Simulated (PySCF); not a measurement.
# Telling isomers of C₇H₅N apart by NMR

PySCF 2.14 calculation with GFN2-xTB geometry and shieldings: GIAO PBE0/pcSseg-1; one computed conformer, gas phase, averaged over atoms made equivalent by symmetry, fast rotation or ring inversion, non-relativistic.

Referencing at the same level of theory: ¹H, ¹³C vs TMS. Where no couplings were computed, multiplicities follow the n + 1 count of equivalent neighbours, and m marks all less simple cases (inequivalent or close neighbours, rings, F or P nearby). Shifts are as computed. Against solution values, carbons near 30 ppm lie about +3 ppm off and those near 130 ppm about +5 ppm. Of 1211 compounds with measured shifts, 218 miss one by over three times the rms of a fit or turn the order of signals round; such compounds aren't used in these exercises.

(1) Tabulate the signals of `C#C/C=C(/C#N)C=C`, `N#C[C@]12C=C[C@H]1C=C2` and their relative energies.

(2) What is the quickest way to tell C#C/C=C(/C#N)C=C from N#C[C@]12C=C[C@H]1C=C2?

Answers

(1) 
```tsv
SMILES	carbon types	δC	δH	E rel. (kcal/mol)
C#C/C=C(/C#N)C=C	3×C 3×CH 1×CH2	138.6, 133.9, 132.4, 129.3, 121.9, 108.6, 83.5	7.30 (m, 1H), 6.38 (m, 1H), 6.31 (d, 1H), 6.07 (m, 1H), 3.90 (d, 1H)	0.0
N#C[C@]12C=C[C@H]1C=C2	2×C 5×CH	156.7, 152.6, 120.9, 58.6, 46.2	7.06 (m, 2H), 6.96 (m, 2H), 4.22 (m, 1H)	6.6
```

Energies are electronic energies at PBE0/pcSseg-1 on these geometries, without zero-point or thermal terms, each for the one conformer computed, which needn't be the lowest.

(2) Count the carbon signals: 7 against 5. The first has a terminal =CH2 carbon at 132.4 ppm, the second an allylic sp3 CH at 58.6 ppm. Their most deshielded carbons lie at 138.6 and 156.7 ppm.

Of two timed runs behind this (PBE0/pcSseg-1 NMR shielding; inputs of 13 atoms), the shorter needed 20 s of wall time and the longer 32 s, on one thread of Arm Neoverse N1 or Arm Neoverse V2. The hosts were shared with other jobs.
